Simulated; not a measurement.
A set of 12 reactions (substitution), with CCSD(T)/CBS values in kJ/mol:

| reaction | ΔE |
| --- | --- |
| `C=CCCCC` + HCl → `C=CCCCl` + `CC` | 18.5 |
| `CC1OC[SiH2]1` + `NC(O)O` → `COC(N)O` + `C1OC[SiH2]1` | 61.1 |
| `FC(S)[SeH]` + H₂Te → `FC(S)[TeH]` + H₂Se | -7.0 |
| `[CH3][GeH2][CH3]` + `[NH2][In]([OH])[SH]` → `C[O][In]([NH2])[SH]` + `[CH3][GeH3]` | 92.6 |
| `CCCC(CC)CC` + `COB(N)O` → `COB(N)OC` + `CCC(CC)CC` | 58.0 |
| `F/C=C/C(F)=C\F` + `[AlH2][SH]` → `F/C=C/[S][AlH2]` + `F/C=C/F` | 54.7 |
| `[CH3][GeH2][CH3]` + `O[SiH](S)Cl` → `CO[SiH](S)Cl` + `[CH3][GeH3]` | 89.1 |
| `CC(N)CN` + NH₃ → `CC(N)N` + CH₃NH₂ | 32.3 |
| `C=C([SiH3])C[SiH3]` + `CBN` → `CBNC[SiH3]` + `C=C[SiH3]` | 50.4 |
| `CC(N)CN` + `[OH][GeH3]` → `NC[O][GeH3]` + `CCN` | 34.9 |
| `C=C(Cl)OCC` + `BNB` → `BN(B)CC` + `C=C(O)Cl` | -4.4 |
| `CN[CH2][AlH][NH2]` + NH₃ → `CNCN` + `[NH2][AlH2]` | 43.1 |

Isolated molecules relaxed with PBE0-D4/def2-TZVP; ΔE leaves out vibrations. CBS: MP2 limit from def2 TZ/QZ plus the TZ coupled-cluster correction, frozen cores. This one scheme is used for every species. Double bonds are as drawn, so ΔE can hold a change between cis and trans. DFT in def2-TZVPP. B3LYP here is the variant with VWN-RPA as its local correlation; programs differ in this. Elements past krypton have def2 core potentials. For Ge, In, Se, Te outer-core shells are correlated without core-valence functions, which leaves a few kJ/mol of doubt a bond. Scalar relativity is left out up to krypton. Each species was taken in one conformer, which may not be the lowest.

**Question.** Give the mean, mean absolute and largest difference (level minus CCSD(T)/CBS, kJ/mol) for: PBE-D4, r2SCAN-D4, ωB97M-V, B2PLYP, r2SCAN, PBE0, B3LYP, HF/def2-TZVPP, MP2/def2-TZVPP, SCS-MP2/def2-TZVPP, CCSD/def2-TZVPP, HF/def2-QZVPP, MP2/def2-QZVPP, SCS-MP2/def2-QZVPP. (An estimate is asked.)

**Answer.** Computed: 
| level | mean | mean absolute | largest |
| --- | --- | --- | --- |
| PBE-D4 | -3.1 | 3.8 | -8.9 |
| r2SCAN-D4 | -1.5 | 3.8 | -7.6 |
| ωB97M-V | -1.6 | 2.7 | 5.1 |
| B2PLYP | -3.2 | 6.1 | -9.9 |
| r2SCAN | -2.1 | 4.3 | -8.7 |
| PBE0 | -3.2 | 4.6 | -8.4 |
| B3LYP | -6.1 | 10.6 | -16.8 |
| HF/def2-TZVPP | -7.7 | 14.7 | -20.9 |
| MP2/def2-TZVPP | 2.8 | 3.7 | 7.0 |
| SCS-MP2/def2-TZVPP | -0.9 | 1.8 | -5.5 |
| CCSD/def2-TZVPP | -0.7 | 3.2 | 6.3 |
| HF/def2-QZVPP | -8.0 | 14.8 | -20.5 |
| MP2/def2-QZVPP | 2.8 | 4.0 | 7.4 |
| SCS-MP2/def2-QZVPP | -0.7 | 1.1 | -3.2 |

The largest T1 diagnostic in the set is 0.015, for `[NH2][In]([OH])[SH]` (customary mark 0.02).

CCSD(T)/CBS is a level of theory with its own doubt, and the functionals carry their triple-zeta basis error, so these figures describe this set and don't rank the functionals.

Wall times of runs on species here (2 to 26 atoms): PBE-D4/def2-TZVPP single point (44 runs), 0.25 to 12 s each on 2 to 8 threads, plus one NVIDIA H100 GPU for 4 of the runs; B97M-V/def2-TZVPP single point (36 runs), 0.7 to 19 s each on 2 to 8 threads, plus one NVIDIA H100 GPU for 2 of the runs; MP2/def2-QZVPP single point (35 runs), 4.3 to 51 s each on 2 to 8 threads, plus one NVIDIA H100 GPU for 5 of the runs; PBE0-D4/def2-TZVP vibrational analysis (34 runs), 1.5 s to 6.7 min each on 2 to 8 threads, plus one NVIDIA H100 GPU for one of the runs. They ran on various AMD EPYC, Arm Neoverse and Intel Xeon processors (where recorded). Some hosts and some GPUs were shared, and the program was a development build.
